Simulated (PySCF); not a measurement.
# Identify the compound

An unknown has the formula C$_{6}$H$_{11}$N$_{3}$Si. Its calculated NMR data are:

1H NMR (500 MHz, computed): δ 7.97 (s, 1H), 7.37 (m, 1H), 6.02 (m, 1H), 5.64 (m, 1H), 5.54 (sept, 1H), 0.62 (d, 6H).

13C{1H} NMR (computed): δ 153.0 (C), 137.2 (CH), 129.9 (CH), 119.4 (CH2), -1.1 (CH3, 2C).

[PySCF: shieldings: GIAO PBE0/pcSseg-1; coordinates at the GFN2-xTB level; relativity neglected; gas phase; single conformer; averaged over atoms made equivalent by symmetry, fast rotation or ring inversion]

Chemical shifts δ = σref − σ; TMS for 1H (σ = 31.72 ppm), 13C (σ = 186.93 ppm), all at this level.

Which of these isomers gave the spectra?
A. Cc1nnn([SiH3])c1C1CC1
B. C[Si](C)(C)c1cncnn1
C. C=Cc1ncnn1[SiH](C)C
D. C=Cc1cn([SiH](C)C)nn1

Answers

D. 

1. The formula gives 4 degrees of unsaturation (1 ring in the answer).
2. 5 carbon signals for 6 carbons: some carbons are equivalent by symmetry or fast rotation.
3. Carbon types of the structure: 1 × C, 2 × CH, 1 × CH2, 2 × CH3, leaving 1 H on heteroatoms.
4. δC 153.0: substituted aromatic carbon next to a ring nitrogen.
5. δC 137.2: alkene CH; an sp2 carbon of a C=C bond.
6. δC 129.9: aromatic CH next to a ring nitrogen.
7. δC 119.4: terminal =CH2 carbon; the olefinic region.
8. δH 7.37: hydrogen on an alkene CH; attached to an sp2 carbon and in the plane of the double bond.

The others: C=Cc1ncnn1[SiH](C)C has carbons computed at 164.9, 158.0, 129.7, 128.8, -1.3; Cc1nnn([SiH3])c1C1CC1 would give 5 signals for carbon-bound and other non-exchanging H, not 6; C[Si](C)(C)c1cncnn1 would give 4 carbon signals, not 5.

Shifts are as computed. Against solution values, carbons near 30 ppm lie about +3 ppm off and those near 130 ppm about +5 ppm. Of 1211 compounds with measured shifts, 218 miss one by over three times the rms of a fit or turn the order of signals round; such compounds aren't used in these exercises. Multiplicities follow the n + 1 count of equivalent neighbours, as no J values were calculated; m marks all less simple cases, F and P coupling included.

Cost: 4 timed runs behind this (PBE0/pcSseg-1 NMR shielding; inputs of 21 atoms) needed 42 s to 2.1 min of wall time each, on one thread of Arm Neoverse V1 or Arm Neoverse V2 (where recorded). Some hosts were shared with other jobs.
